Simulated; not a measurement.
A set of 12 reactions (group exchange), with CCSD(T)/CBS values in kJ/mol:

| reaction | ΔE |
| --- | --- |
| `O=C[SiH2][SiH2]F` + `[AlH3]` → `O=C[SiH2][SiH2][AlH2]` + H–F | 98.2 |
| `O[Si](O)(F)O[SiH3]` + `CCCCBr` → `O[Si](F)(Br)O[SiH3]` + `CCCCO` | 65.4 |
| `[SiH3]OC([SiH3])S` + `BNC` → `CNB[SiH3]` + `[SiH3]OCS` | 9.1 |
| `[NH2][AlH][SiH](F)[SiH3]` + `CCC=S` → `CC[SiH](F)[SiH3]` + `[NH2][AlH][CH]=S` | -23.3 |
| `[OH][GeH]1[CH2][O]1` + BH₃ → `[BH2][GeH]1[CH2][O]1` + H₂O | 1.0 |
| `C[SiH](S)[SeH]` + `CO[SiH2][AlH2]` → `CO[SiH2][AlH][CH3]` + `S[SiH2][SeH]` | 9.8 |
| `CC[O][Ge]([Cl])([O]CC)[O]CC` + CH₄ → `CC[O][Ge]([CH3])([O]CC)[O]CC` + HCl | 81.8 |
| `C[Se]C(F)(F)F` + `CO[SiH3]` → `CO[SiH2][Se]C` + `FC(F)F` | -126.0 |
| `CB(N)[SiH2][SiH3]` + `[SiH3][SeH]` → `[SiH3][SiH2][SeH]` + `CB(N)[SiH3]` | 3.2 |
| `[CH3][SnH]([F])[SiH2]F` + `OCF` → `[CH3][SnH2][F]` + `FCO[SiH2]F` | -89.8 |
| `C[CH]1[CH2][GaH]1` + GeH₄ → `[GeH3][CH]1[CH2][GaH]1` + CH₄ | -96.3 |
| `O[SiH2][Al]([OH])[OH]` + `BC` → `CB[SiH2]O` + `[OH][AlH][OH]` | 19.2 |

Gas-phase electronic energies from the program, PBE0-D4/def2-TZVP geometries. CCSD(T)/CBS adds triple-zeta CCSD(T) − MP2 to the extrapolated MP2 energy (def2 sets, frozen cores). This one scheme is used for every species. Functionals use def2-TZVPP. B3LYP here is the variant with VWN-RPA as its local correlation; programs differ in this. def2 core potentials past Kr. For Br, Ga, Ge, Se, Sn outer-core shells are correlated without core-valence functions, which leaves a few kJ/mol of doubt a bond. Scalar relativity is left out up to krypton. One conformer a species, not always the lowest.

Task: Give the mean, mean absolute and largest difference (level minus CCSD(T)/CBS, kJ/mol) for: PBE-D4, r2SCAN-D4, PBE0-D4, ωB97M-V, B2PLYP, r2SCAN, PBE0, B3LYP, HF/def2-TZVPP, MP2/def2-TZVPP, SCS-MP2/def2-TZVPP, SCS-MP2/def2-QZVPP, MP2/CBS(def2), CCSD/CBS(def2). (Best estimate.)

Result: The calculation gave: 
```tsv
level	mean	mean absolute	largest
PBE-D4	-1.8	10.5	-25.4
r2SCAN-D4	0.7	4.2	9.2
PBE0-D4	0.0	7.1	-18.1
ωB97M-V	2.3	4.9	11.9
B2PLYP	2.7	4.3	11.5
r2SCAN	1.0	4.5	11.2
PBE0	0.8	8.2	16.4
B3LYP	2.2	5.9	12.7
HF/def2-TZVPP	8.1	13.9	41.1
MP2/def2-TZVPP	3.0	5.7	19.2
SCS-MP2/def2-TZVPP	4.5	7.0	19.1
SCS-MP2/def2-QZVPP	4.1	6.3	16.3
MP2/CBS(def2)	1.8	4.0	10.1
CCSD/CBS(def2)	1.1	2.2	7.4
```

The largest T1 diagnostic in the set is 0.018, for `[BH2][GeH]1[CH2][O]1` (customary mark 0.02).

CCSD(T)/CBS is a level of theory with its own doubt, and the functionals carry their triple-zeta basis error, so these figures describe this set and don't rank the functionals.

Wall-clock times of runs on species here (2 to 29 atoms): PBE-D4/def2-TZVPP single point (47 runs), 0.2 to 8 s each on 2 to 11 threads, plus one NVIDIA H100 GPU for 5 of the runs; CCSD(T)/def2-QZVPP single point (10 runs), 0.75 to 44 s each on 2 to 4 threads, plus one NVIDIA H100 GPU for one of the runs; MP2/def2-QZVPP single point (37 runs), 3.1 to 46 s each on 2 to 11 threads, plus one NVIDIA H100 GPU for 6 of the runs; PBE0-D4/def2-TZVP vibrational analysis (33 runs), 0.8 s to 4.4 min each on 2 to 4 threads, plus one NVIDIA H100 GPU for one of the runs. They ran on various AMD EPYC, Arm Neoverse and Intel Xeon processors (where recorded). Some hosts and some GPUs were shared, so the times are rough. The program was a development build.
